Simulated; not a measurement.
Results of a calculation; reference values are marked as such.
Species: Al. Configuration: [Ne] 3s2 3p1. Level of theory: scalar-relativistic Kohn-Sham, PBE, spin-polarised, spherical densities, finite nucleus; open shells are filled with parallel spins first; Fermi nuclear charge, rms radius 3.061 fm (a radial shooting solver on a logarithmic mesh with Libxc functionals).

Local quantities along the radius. ELF = 1/(1 + alpha^2) is the electron localisation function; alpha = (tau - tau_W)/tau_unif compares the Pauli kinetic energy density with that of the uniform gas (summed over spins). tau is taken from the large components.

r (bohr)	ELF	alpha
0.003869	1.000	0.007907
0.004998	1.000	0.008144
0.006456	1.000	0.008508
0.00834	1.000	0.009042
0.01077	1.000	0.009816
0.01392	1.000	0.01094
0.01798	1.000	0.01262
0.02322	1.000	0.01521
0.03	1.000	0.01939
0.03875	0.999	0.02658
0.05005	0.998	0.04001
0.06466	0.995	0.06777
0.08352	0.983	0.1326
0.1079	0.916	0.3031
0.1394	0.629	0.7686
0.18	0.262	1.680
0.2325	0.212	1.929
0.3004	0.457	1.090
0.388	0.752	0.5737
0.5012	0.856	0.4096
0.6475	0.859	0.4058
0.8364	0.736	0.5991
1.08	0.278	1.611
1.396	0.070	3.635
1.803	0.354	1.352
2.329	0.866	0.3936
3.008	0.872	0.3825
3.886	0.702	0.6509
5.019	0.352	1.357
6.484	0.094	3.096
8.376	0.015	7.994
10.82	0.001	28.46

On this mesh the ELF has minima near r = 0.20, 1.4 bohr, which separate the shells, and maxima near 0.57 (0.87), 2.6 (0.89).

Timing: the calculation behind this took 0.16 s on one thread (processor not recorded).
